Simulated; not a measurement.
Reactions of Cl2F2Sn, SMILES `[F][Sn]([F])([Cl])[Cl]`.

Isolated molecules relaxed with PBE0-D4/def2-TZVP; ΔE leaves out vibrations. CCSD(T)/CBS adds triple-zeta CCSD(T) − MP2 to the extrapolated MP2 energy (def2 sets, frozen cores). This one scheme is used for every species, atoms too. DFT in def2-TZVPP. No spin–orbit coupling; open shells (•) take unrestricted orbitals. Spin–orbit coupling would lower the free atoms: a little for F. Elements past krypton have def2 core potentials. For Br, I, Sn outer-core shells are correlated without core-valence functions, so the limit isn't a true one: a few kJ/mol of doubt a bond, and 10 to 20 or more in all where bonds break to atoms. Scalar relativity is left out up to krypton. Each species was taken in one conformer, which may not be the lowest.

```
                                                           reaction  CCSD/CBS(def2) (kJ/mol)  ωB97X-V (kJ/mol)
    `[F][Sn]([F])([Cl])[Cl]` + HBr → `[F][Sn]([F])([Cl])[Br]` + HCl                      -18               -15
   `[F][Sn]([F])([Cl])[Cl]` + CH₄ → `[CH3][Sn]([F])([F])[Cl]` + HCl                       67                70
               `[F][Sn]([F])([Cl])[Cl]` → F• + `[F][Sn]([Cl])[Cl]`•                      463               460
                      `[F][Sn]([F])([Cl])[Cl]` → Cl₂ + `[F][Sn][F]`                      272               276
`[F][Sn]([F])([Cl])[Cl]` + SiH₄ → `[F][Sn]([SiH3])([Cl])[Cl]` + H–F                      -10                 0
`[F][Sn]([F])([Cl])[Cl]` + `C#N` → `N#[C][Sn]([F])([Cl])[Cl]` + H–F                       40                48
  `[F][Sn]([F])([Cl])[Cl]` + NH₃ → `[NH2][Sn]([F])([Cl])[Cl]` + H–F                       31                38
      `[F][Sn]([F])([Cl])[Cl]` + HI → `[F][Sn]([F])([Cl])[I]` + HCl                      -33               -25
   `[F][Sn]([F])([Cl])[Cl]` + HBr → `[F][Sn]([Cl])([Cl])[Br]` + H–F                      -58               -46
   `[F][Sn]([F])([Cl])[Cl]` + HCl → `[F][Sn]([Cl])([Cl])[Cl]` + H–F                      -40               -32
```

Give the CCSD(T)/CBS values in the same order. (An estimate is asked.)

The program gave: -18, 67, 474, 273, -10, 38, 30, -33, -58, -40 kJ/mol.

Largest T1 diagnostic: 0.017, for `[F][Sn][F]`.

Wall times of runs on species here (2 to 8 atoms): PBE0-D4/def2-TZVPP single point (20 runs), 0.15 to 9.6 s each on 2 to 4 threads; wB97X-V/def2-TZVPP single point (20 runs), 0.4 to 11 s each on 2 to 4 threads; PBE0-D4/def2-TZVP relaxation (20 runs), 0.65 s to 2.3 min each on 2 to 4 threads, plus one NVIDIA H100 GPU for 2 of the runs; PBE0-D4/def2-TZVP vibrational analysis (19 runs), 1.2 s to 2.1 min each on 2 to 4 threads, plus one NVIDIA H100 GPU for one of the runs. They ran on various AMD EPYC, Arm Neoverse and Intel Xeon processors (where recorded). Some hosts and some GPUs were shared, and the program was a development build.
